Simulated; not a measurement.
Reaction (cleavage of the Zn–Si bond): `C[SiH2][Zn][NH2]` + CH₃SH → `C[S][Zn][NH2]` + `C[SiH3]`

Gas-phase electronic energies from the program, PBE0-D4/def2-TZVP geometries. CBS: MP2 limit from def2 TZ/QZ plus the TZ coupled-cluster correction, frozen cores. This one scheme is used for every species. Functionals use def2-TZVPP. Scalar relativity is left out up to krypton. One conformer a species, not always the lowest.

`C[SiH2][Zn][NH2]`:

```xyz
11

C    -0.707   -1.279    1.540
Si   -0.657   -0.952   -0.316
Zn    0.565    0.969   -0.913
N     1.499    2.432   -1.473
H     0.299   -1.421    1.939
H    -1.165   -0.442    2.072
H    -1.289   -2.178    1.756
H    -2.059   -0.832   -0.817
H    -0.084   -2.152   -0.997
H     1.100    3.358   -1.438
H     2.498    2.498   -1.354
```

CH₃SH:

```xyz
6

C     0.403   -0.077    0.270
S    -1.369   -0.118   -0.079
H     0.965   -0.678   -0.443
H     0.527   -0.510    1.263
H     0.784    0.944    0.287
H    -1.310    0.438   -1.299
```

`C[S][Zn][NH2]`:

```xyz
9

C    -1.162   -0.454   -1.644
S     0.276    0.664   -1.543
Zn    0.839    0.516    0.531
N     1.228    0.320    2.293
H    -1.501   -0.426   -2.679
H    -1.978   -0.122   -1.004
H    -0.894   -1.480   -1.396
H     1.097    1.116    2.901
H     2.095   -0.134    2.541
```

`C[SiH3]`:

Z-matrix (Å, degrees):
```
C
Si 1 1.871
H 1 1.092 2 110.8
H 1 1.092 2 110.8 3 -120.0
H 1 1.092 2 110.8 3 120.0
H 2 1.488 1 110.7 3 -179.9
H 2 1.488 1 110.7 3 -59.9
H 2 1.488 1 110.7 3 60.1
```

```csv
level,ΔE (kJ/mol)
r2SCAN-D4,-58.4
ωB97M-V,-57.5
LC-ωPBE,-57.0
MP2/CBS(def2),-68.7
```

Question: What does CCSD(T)/CBS give? (An estimate is asked.)

Answer: The calculation gave: -62.9 kJ/mol. The listed levels differ from it by 4.5, 5.4, 5.9, -5.8 kJ/mol.

Question: What do rigid-rotor, harmonic-oscillator terms from PBE0-D4/def2-TZVP frequencies (298.15 K, 1 bar) make of the CCSD(T)/CBS value? (Estimate.)

Answer: Computed: ΔZPE = +1.5 kJ/mol, ΔH = -62.9 kJ/mol, ΔS = -22 J/(mol·K), ΔG = -56.3 kJ/mol. Modes under 50 cm⁻¹ make the entropy rough.

Largest T1 diagnostic among the species: 0.014.

Leaving LDA and LC-ωPBE aside and taking each functional with its dispersion term where it has one, the values, not all of them listed here, spread over 13.9 kJ/mol, from BHLYP-D4 to PBE-D4. In def2-TZVPP, CCSD(T) changes the Hartree–Fock value by +13.9 kJ/mol (the triples alone add +0.6 kJ/mol) and MP2 changes it by +8.1 kJ/mol.

CCSD(T)/CBS has its own doubt, a few kJ/mol, so smaller differences from it don't rank the levels.

Wall-clock times of runs on species here (6 to 11 atoms): PBE-D4/def2-TZVPP single point (4 runs), 0.4 to 5.5 s each; PBE0-D4/def2-TZVPP single point (4 runs), 0.35 to 7.5 s each; CCSD(T)/def2-TZVPP single point (2 runs), 1.4 to 3.9 s each; r2SCAN-D4/def2-TZVPP single point (4 runs), 0.65 to 9.5 s each; wB97M-V/def2-TZVPP single point (4 runs), 1.1 to 22 s each; PBE0-D4/def2-TZVP vibrational analysis (4 runs), 7.5 s to 4.9 min each. They ran on 4 threads of various Arm Neoverse and Intel Xeon processors. The hosts were shared with other jobs. The program was a development build.
